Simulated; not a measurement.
A geometry optimisation was started from the structure below. [W(O)2(OH)2]+ (intended: bonds 2 H–O, 4 O–W), positions of W1 and O2 exchanged.

```xyz
7

W      1.5500     0.8015    -0.9410
O      0.4353     0.0050     0.0572
O      1.2330    -0.7968     1.3199
O     -0.5184    -1.2384    -0.9539
H     -0.7679    -1.9789    -1.5238
O     -0.7614     1.2403     0.7750
H     -1.1707     1.9672     1.2667
```
Charge +1, spin multiplicity 2.

Q: Does this structure survive relaxation with B3LYP (VWN5)/def2-TZVP with def2 ECPs, unrestricted, and what comes out?

A: After 30 energy evaluations the energy has fallen by 348.4 kcal/mol and it rearranges. Against the start: Newly counted as bonds: W1–O3 (2.79 → 1.87 Å), W1–O4 (2.91 → 1.80 Å), W1–O6 (2.91 → 1.80 Å), O2–O3 (1.70 → 1.47 Å). The end point (C2v): minimum.

Final geometry:
```xyz
7

W      0.0897    -0.0476     0.0825
O      0.7382    -1.0050     1.5508
O      1.7969    -0.3398     0.7845
O     -0.3766    -0.9919    -1.3805
H     -0.5496    -1.5791    -2.1297
O     -0.6773     1.5506     0.4097
H     -1.0214     2.4127     0.6828
```

Another start of this set ends 47.6 kcal/mol lower at this level (the intended structure, bonds 2 H–O, 4 O–W; Cs). At the end point <S²> = 0.75. Spin–orbit coupling is left out, which matters for heavy atoms. The multiplicity was held at 2; other spin states were not compared, and one may lie lower. Bonds are judged by distance (1.2 times the sum of covalent radii, 1.32 for bridging hydrogen, 1.5 where pieces are held stiffly; atoms across a flat four-ring of two O, N, S or halogen bridges, and doubly bridged s-block atoms, are not joined).
